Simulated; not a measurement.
Results of a calculation; reference values are marked as such.
Rf VII, 98 electrons, occupied as [Rn] 5f12. Level of theory: Dirac Kohn-Sham, PBE, spin-unpolarised, spherical densities, point nucleus; open shells fill j = l - 1/2 first (a radial shooting solver on a logarithmic mesh with Libxc functionals).

Normalised radial functions P(r) = r R(r) (large component), r in bohr:

```
   r/bohr * 6p3/2, o 6d5/2 (the largest magnitude, 1.02, reaches the edge; | marks zero, & curves that meet)
 0.001019                             &
 0.001186                             &
 0.001369                             &
 0.001594                             &
 0.001856                             &
 0.002143                             &
 0.002495                             &
 0.002882                             &
 0.003355                             &
 0.003906                             o*
 0.004511                             o*
 0.005251                             o*
 0.006113                             o*
  0.00706                             o *
 0.008219                             o *
 0.009492                             o *
  0.01105                             o  *
  0.01286                             o  *
  0.01486                             o   *
   0.0173                             |o  *
  0.01997                             |o   *
  0.02325                             |o   *
  0.02707                             | o  *
  0.03126                             | o  *
  0.03639                             |  o*
  0.04237                             |  *o
  0.04893                             |*  o
  0.05696                            *|    o
  0.06579                          *  |    o
  0.07659                       *     |     o
  0.08916                      *      |    o
    0.103                      *      |   o
   0.1199                        *    | o
   0.1395                           *o|
   0.1612                         o   |  *
   0.1876                       o     |      *
   0.2167                     o       |         *
   0.2522                      o      |         *
   0.2937                        o    |     *
   0.3391                            &|
   0.3948                     *       |    o
    0.456                *            |        o
   0.5308               *             |          o
    0.618                   *         |          o
   0.7137                           * |      o
   0.8308                             o        *
   0.9672                      o      |                  *
    1.117               o             |                        *
      1.3         o                   |                          *
    1.502      o                      |                        *
    1.748      o                      |                   *
    2.035         o                   |             *
    2.351             o               |        *
    2.736                  o          |   *
    3.186                      o      | *
    3.679                          o  |*
    4.283                            o*
    4.946                            o*
    5.758                             &
```

6p3/2: eigenvalue -99.115 eV, 4 radial nodes at r = 0.0534, 0.149, 0.334, 0.731 bohr, <r> = 1.41 bohr, 90 % of the charge inside 2.00 bohr. 6d5/2 (empty): eigenvalue -62.435 eV, 3 radial nodes at r = 0.134, 0.345, 0.836 bohr, <r> = 1.81 bohr, 90 % of the charge inside 2.60 bohr.

Time and hardware: the calculation behind this took 0.3 s of wall time on one thread (processor not recorded).
